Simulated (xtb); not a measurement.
xtb input:

```bash
xtb mol.xyz --gfn 1 --sp --chrg 0 --uhf 1
```
mol.xyz:
```
2

Zn    -0.00000000    -0.00000000    -0.41611361
F      0.00000000     0.00000000     1.38704536
```

What final total energy does it print?

-5.92298 Eh (GFN1-xTB).
